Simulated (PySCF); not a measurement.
## Ionisation energy of Md⁹⁵⁺ by level of theory

Md⁹⁵⁺ [He] 2s2 2p2 [2p1/2^2, M_J = 0] → Md⁹⁶⁺ [He] 2s2 2p1 [2p1/2^1, M_J = 1/2], as a difference of total energies. Computed with PySCF 2.14 in an uncontracted even-tempered set (16 s from 100 bohr⁻², ratio 2.4; 14 p from 140 bohr⁻², ratio 2.4; 5 d from 430 bohr⁻², ratio 2.6; 4 f from 650 bohr⁻², ratio 2.6), with the two-component X2C-1e Hamiltonian. Correlated levels: nothing frozen; the 26 highest virtual spinors dropped. "Screened" scales the spin-orbit matrix elements by Boettger's factors to mimic the two-electron term; Breit and QED terms are absent.

```csv
method,ionisation energy (eV)
GHF (spin-free),34717.7
GMP2 (spin-free),34718.5
GHF (screened spin-orbit),39540.0
GMP2 (screened spin-orbit),39542.2
```

Problem. How much does correlation contribute at GMP2 (screened spin-orbit)?

Solution. 39542.2 − (39540.0) = 2.2 eV, measured against GHF (screened spin-orbit).

For this ion Breit and QED terms and the two-electron picture change, all absent here, outweigh the correlation shift from GHF to GMP2.

The spin-free rows relax to the high-spin LS determinant and lack the spin-orbit shift.

The labels give the starting determinants; with spin-orbit coupling the two ends relaxed to ⟨J²⟩ = 0.00, ⟨L²⟩ = 1.33, ⟨S²⟩ = 1.33 and ⟨J²⟩ = 0.75, ⟨L²⟩ = 2.00, ⟨S²⟩ = 0.75.

For comparison: 39500 ± 400 eV (theoretical estimate listed by NIST; NIST Atomic Spectra Database, ionization energies).
